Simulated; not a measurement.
Gas-phase electronic energies from the program, PBE0-D4/def2-TZVP geometries. CCSD(T)/CBS is the MP2 limit (def2-TZVPP, def2-QZVPP) plus CCSD(T) − MP2 in def2-TZVPP, frozen cores. This one scheme is used for every species. Functionals use def2-TZVPP. B3LYP here is the variant with VWN-RPA as its local correlation; programs differ in this. Elements past krypton have def2 core potentials. For Sn outer-core shells are correlated without core-valence functions, which leaves a few kJ/mol of doubt a bond. One conformer a species, not always the lowest.

`C[O][Sn]([CH3])([SH])[Cl]` + NH₃ → `C[O][Sn]([CH3])([NH2])[Cl]` + H₂S  (ligand exchange at the Sn–S bond)

`C[O][Sn]([CH3])([SH])[Cl]`:

Z-matrix (Å, degrees):
```
C
O 1 1.410
H 1 1.096 2 111.8
H 1 1.097 2 112.3 3 -122.0
H 1 1.093 2 107.9 3 118.9
Sn 2 1.951 1 120.8 3 67.1
S 6 2.392 2 109.3 1 54.0
C 6 2.115 2 106.6 1 -176.8
Cl 6 2.329 2 107.1 1 -57.3
H 7 1.345 6 92.2 2 65.0
H 8 1.089 6 109.1 2 -61.1
H 8 1.089 6 108.3 2 58.5
H 8 1.089 6 109.2 2 178.5
```

NH₃:

Z-matrix (Å, degrees):
```
N
H 1 1.013
H 1 1.013 2 107.1
H 1 1.013 2 107.1 3 -114.5
```

`C[O][Sn]([CH3])([NH2])[Cl]`:

Cartesian coordinates in Å:
```
C 0.750 1.706 -1.447
O 0.470 0.329 -1.371
Sn -0.484 -0.428 0.155
C 0.623 -0.428 1.960
N -0.979 -2.239 -0.543
Cl -2.350 0.965 0.484
H 1.461 2.030 -0.676
H -0.154 2.321 -1.359
H 1.202 1.906 -2.423
H 0.027 -0.887 2.749
H 1.542 -0.994 1.815
H 0.855 0.600 2.235
H -1.748 -2.675 -0.051
H -1.216 -2.206 -1.527
```

H₂S:

Z-matrix (Å, degrees):
```
S
H 1 1.341
H 1 1.341 2 92.3
```

```csv
level,ΔE (eV)
r2SCAN-D4,0.70
ωB97M-V,0.66
PBE0,0.70
B3LYP,0.65
MP2/def2-TZVPP,0.67
HF/def2-QZVPP,0.63
HF/CBS(def2),0.63
CCSD/CBS(def2),0.66
```

Q: What does CCSD(T)/CBS give? (Best estimate.)

A: Computed: +0.67 eV. The listed levels differ from it by 0.03, -0.01, 0.03, -0.02, 0.00, -0.04, -0.04, -0.01 eV.

Largest T1 diagnostic among the species: 0.012.

The D4 term adds +0.04 eV with B3LYP and +0.02 eV with PBE0; it sums over pairs of atoms, weighted by their polarisabilities, and B3LYP, whose exchange is more repulsive, gets the larger term.

CCSD(T)/CBS has its own doubt, a few kJ/mol and more with outer-core shells, so smaller differences from it don't rank the levels.

Wall-clock times of runs on species here (3 to 14 atoms): B97M-V/def2-TZVPP single point (2 runs), 0.55 to 1.2 s each on 2 threads; PBE0-D4/def2-TZVP vibrational analysis (2 runs), 2.9 to 7.5 s each on 2 threads; CCSD(T)/def2-QZVPP single point (2 runs), 8 to 10 s each on 2 threads; PBE0-D4/def2-TZVP relaxation (4 runs), 0.6 s to 2.7 min each on 2 threads, plus one NVIDIA H100 GPU for 2 of the runs. The processor was AMD EPYC 7R13 (where recorded). Some hosts and some GPUs were shared, so the times are rough. The program was a development build.
